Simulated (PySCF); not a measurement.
IIn, triplet, geometry from GFN2-xTB (such geometries of metal compounds can be far from the true shape) (the spin is typed, not shown lowest) (core potentials on I, In), with bond 2-1 at 1.6 times its length.

The PySCF input:
```python
from pyscf import gto, scf, dft

mol = gto.M(
    atom='''
In   -0.000000   -0.000000   -1.504422
I     0.000000    0.000000    3.128062
''',
    basis='def2-sv(p)',
    ecp={'I': 'def2-sv(p)', 'In': 'def2-sv(p)'},
    charge=0,
    spin=2,
    verbose=4,
)

mf = dft.UKS(mol)
mf.xc = 'b3lyp'
mf.kernel()
mf.analyze()
```

**Question.** What total energy does B3LYP/def2-SV(P) (PySCF) give?

**Answer.** -487.9493 Eh

**Question.** Give the dipole moment at the level B3LYP/def2-SV(P).

**Answer.** 0.11 D

**Question.** Estimate the number of basis functions that B3LYP/def2-SV(P) returns for this input.

**Answer.** 52

These values belong to the state on which the SCF converged, which isn't shown to be the lowest.
